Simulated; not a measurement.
A set of 12 reactions (group exchange), with CCSD(T)/CBS values in kJ/mol:

```tsv
reaction	ΔE
`CC#CS[SiH3]` + `FB[SeH]` → `FB([SiH3])[SeH]` + `CC#CS`	78.5
`C=[C](O)[Al]([F])[F]` + `C=COCC` → `CC[O][Al]([F])[F]` + `C=CC(=C)O`	-167.3
`CB(S)Br` + `C=C(S)OC` → `SB(S)Br` + `C=C(C)OC`	-76.6
`[CH3][Ga]([F])[SeH]` + `[SiH3]C=S` → `S=C[SiH2][SeH]` + `[CH3][GaH][F]`	47.5
`B[SiH2][SiH2][SiH3]` + `[SiH3][GeH2][SiH3]` → `[SiH3][SiH2][SiH2][SiH2][GeH2][SiH3]` + BH₃	-29.2
`C#[C][GaH][CH3]` + `C=O` → `[CH3][GaH][CH]=O` + `C#C`	68.6
`COC` + `C[O][In]([F])[F]` → `CC[O][In]([F])[F]` + CH₃OH	-61.2
`FC(F)[SiH2][SiH3]` + `N[SiH](O)O` → `N[SiH](O)[SiH2][SiH3]` + `OC(F)F`	103.0
`F[SiH](F)[CH2][GeH3]` + CH₃OH → `OC[CH2][GeH3]` + `F[SiH2]F`	52.2
`FC(F)[SiH2][SiH3]` + `[CH2]1[AlH][SiH2]1` → `[SiH3][SiH2][SiH]1[CH2][AlH]1` + `FCF`	-56.7
`F/C=[CH]/[AlH2]` + `C[SiH2]N` → `C[SiH](N)[AlH2]` + `C=CF`	37.3
`N[SiH](O)BO` + `CCCBr` → `C[SiH](N)O` + `OBCCBr`	-83.8
```

Program: an electronic-structure code. Geometries: PBE0-D4/def2-TZVP. ΔE: electronic, gas phase. CBS: MP2 limit from def2 TZ/QZ plus the TZ coupled-cluster correction, frozen cores. This one scheme is used for every species. Functionals use def2-TZVPP. B3LYP here is the variant with VWN-RPA as its local correlation; programs differ in this. def2 core potentials past Kr. For Br, Ga, Ge, In, Se outer-core shells are correlated without core-valence functions, which leaves a few kJ/mol of doubt a bond. Scalar relativity is left out up to krypton. One conformer a species, not always the lowest.

Task: Give the mean, mean absolute and largest difference (level minus CCSD(T)/CBS, kJ/mol) for: B3LYP-D4, ωB97X-V, ωB97M-V, r2SCAN, PBE0, B3LYP, HF/def2-TZVPP, SCS-MP2/def2-TZVPP, CCSD/def2-TZVPP, CCSD(T)/def2-TZVPP, MP2/def2-QZVPP, SCS-MP2/def2-QZVPP, HF/CBS(def2), CCSD/CBS(def2). (Best estimate.)

Result: The calculation gave: 
```tsv
level	mean	mean absolute	largest
B3LYP-D4	0.9	3.4	10.1
ωB97X-V	1.3	4.2	11.0
ωB97M-V	2.4	4.5	10.3
r2SCAN	0.8	4.6	11.4
PBE0	-0.5	6.9	-21.5
B3LYP	4.1	6.5	22.3
HF/def2-TZVPP	5.5	8.2	19.1
SCS-MP2/def2-TZVPP	2.5	4.0	8.3
CCSD/def2-TZVPP	1.1	2.5	5.9
CCSD(T)/def2-TZVPP	0.5	2.2	-5.8
MP2/def2-QZVPP	0.6	4.7	10.7
SCS-MP2/def2-QZVPP	2.3	4.1	8.5
HF/CBS(def2)	5.8	8.7	20.0
CCSD/CBS(def2)	0.6	1.3	3.4
```

The largest T1 diagnostic in the set is 0.017, for `C[O][In]([F])[F]` (customary mark 0.02).

CCSD(T)/CBS is a level of theory with its own doubt, and the functionals carry their triple-zeta basis error, so these figures describe this set and don't rank the functionals.

Wall times of runs on species here (4 to 20 atoms): PBE0-D4/def2-TZVPP single point (46 runs), 0.35 to 6.5 s each on 2 to 4 threads, plus one NVIDIA H100 GPU for 2 of the runs; B97M-V/def2-TZVPP single point (31 runs), 0.85 to 16 s each on 2 to 4 threads, plus one NVIDIA H100 GPU for one of the runs; MP2/def2-QZVPP single point (38 runs), 4.6 to 48 s each on 2 to 4 threads, plus one NVIDIA H100 GPU for 5 of the runs; PBE0-D4/def2-TZVP vibrational analysis (30 runs), 3.5 s to 3.6 min each on 2 to 4 threads, plus one NVIDIA H100 GPU for 2 of the runs. They ran on various AMD EPYC, Arm Neoverse and Intel Xeon processors (where recorded). Some hosts and some GPUs were shared, and the program was a development build.
